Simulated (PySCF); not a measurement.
Dipole response of Ra (radium, neutral)

[Rn] 6d1 7s1, high-spin 3D determinant (an excited configuration). All numbers are calculated (PySCF 2.14, the spin-free X2C one-electron Hamiltonian (Gaussian nucleus), in aug-cc-pVDZ-X2C). Coupled (time-dependent) response in atomic units; α is the mean over directions. A double-zeta set is small for polarisabilities.

```json
{"method": "PBE", "mean α (bohr³)": "378.4", "α xx, yy, zz": "480.2, 480.2, 174.9", "C₆ (like pair)": "4165", "S(−4)": "817500"}
```

S(−4) is the Cauchy moment in α(ω) = α(0) + S(−4) ω² + …

Spin-orbit coupling is absent.

α(iu) at PBE:

| u (hartree) | α(iu) (bohr³) |
| --- | --- |
| 0 | 378.4 |
| 0.0500 | 150.3 |
| 0.100 | 85.38 |
| 0.200 | 38.61 |
| 0.300 | 24.11 |
| 0.500 | 13.71 |
| 0.750 | 8.432 |
| 1.00 | 5.666 |
| 1.50 | 2.980 |
| 2.00 | 1.802 |
| 3.00 | 0.8504 |
| 5.00 | 0.3174 |

A single London oscillator, α(iu) = α/(1 + u²/ω²), gives C₆ = (3/4) ω α². Matching the computed C₆ needs ω = 4 × 4165 / (3 × 378.4²) = 0.0388 hartree.

The components differ because the open shell of this determinant is not spherical; for a pure term their mean is the scalar polarisability.

Spin-orbit coupling, absent here, splits the open shell strongly.
